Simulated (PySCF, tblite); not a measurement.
Isomers of C6H9O2 (doublet state). Level: GFN2-xTB in tblite, geometry and Hessian alike; calculated harmonic values, unscaled, isolated species. This tight-binding method is rough: wavenumbers can miss measured ones by several per cent, in bad cases by 10 to 20. One conformer each. Open shells enter through the occupations alone, without spin polarisation, and single modes of such species can be off by tens of per cent.

Electronic energies: B3LYP/pcH-1 single points on the GFN2-xTB geometries (PySCF, gas phase).

```csv
SMILES,"electronic energy, lowest = 0 (kJ/mol)"
C=C(OC)[C](C)C=O,61.3
[CH2]C(=C=O)OC(C)C,136.1
[CH2]C(=C)C(=O)OCC,0.0
COC1=COC[CH]C1,168.0
CC(C)OC1=C[C]1O,304.2
```

Problem. How do GFN2-xTB zero-point energies change the relative energies?

Solution. 
```json
{"SMILES": "[CH2]C(=C)C(=O)OCC", "ZPE (kJ/mol)": "352.3", "of it from modes above 1550 cm⁻¹": "175.9", "electronic (kJ/mol)": "0.0", "with ZPE, lowest = 0 (kJ/mol)": "0.0", "lowest mode (cm⁻¹)": "33", "rings": "0"}
{"SMILES": "C=C(OC)[C](C)C=O", "ZPE (kJ/mol)": "351.0", "of it from modes above 1550 cm⁻¹": "171.3", "electronic (kJ/mol)": "61.3", "with ZPE, lowest = 0 (kJ/mol)": "60.0", "lowest mode (cm⁻¹)": "62", "rings": "0"}
{"SMILES": "[CH2]C(=C=O)OC(C)C", "ZPE (kJ/mol)": "350.6", "of it from modes above 1550 cm⁻¹": "177.0", "electronic (kJ/mol)": "136.1", "with ZPE, lowest = 0 (kJ/mol)": "134.5", "lowest mode (cm⁻¹)": "51", "rings": "0"}
{"SMILES": "COC1=COC[CH]C1", "ZPE (kJ/mol)": "354.0", "of it from modes above 1550 cm⁻¹": "169.2", "electronic (kJ/mol)": "168.0", "with ZPE, lowest = 0 (kJ/mol)": "169.7", "lowest mode (cm⁻¹)": "64", "rings": "1"}
{"SMILES": "CC(C)OC1=C[C]1O", "ZPE (kJ/mol)": "352.7", "of it from modes above 1550 cm⁻¹": "178.2", "electronic (kJ/mol)": "304.2", "with ZPE, lowest = 0 (kJ/mol)": "304.6", "lowest mode (cm⁻¹)": "50", "rings": "1"}
```

The zero-point energies span 3.4 kJ/mol, from `[CH2]C(=C=O)OC(C)C` to `COC1=COC[CH]C1`. The order is unchanged.

Problem. And how do the electronic energies of GFN2-xTB itself compare?

Solution. `[CH2]C(=C)C(=O)OCC` 0.0; `C=C(OC)[C](C)C=O` 24.9; `[CH2]C(=C=O)OC(C)C` 64.9; `COC1=COC[CH]C1` 47.4; `CC(C)OC1=C[C]1O` 222.5 kJ/mol, lowest = 0. Against the energies above, taken from the same isomer `[CH2]C(=C)C(=O)OCC`, the largest difference is 120.6 kJ/mol.

Problem. What do entropy and thermal enthalpy add at 298.15 K and 1 bar (rigid rotor, harmonic oscillator, one conformer each)?

Solution. 
```csv
SMILES,point group,symmetry number,S (J/(mol K)),H − H(0) (kJ/mol),ZPE + H − H(0) − TS (kJ/mol)
[CH2]C(=C)C(=O)OCC,C1,1,402.3,26.89,259.2
C=C(OC)[C](C)C=O,Cs,1,398.7,27.29,259.4
[CH2]C(=C=O)OC(C)C,C1,1,414.5,29.03,256.0
COC1=COC[CH]C1,C1,1,384.0,25.12,264.6
CC(C)OC1=C[C]1O,C1,1,401.0,27.58,260.7
```

S holds R ln(2S + 1) for the spin.

Wall times with 17 atoms in the input: PySCF (5 runs), 72 s to 2.6 min each. They ran on one thread of various AMD EPYC and Arm Neoverse processors. Each time covers all that its run computed. The hosts were shared with other jobs.
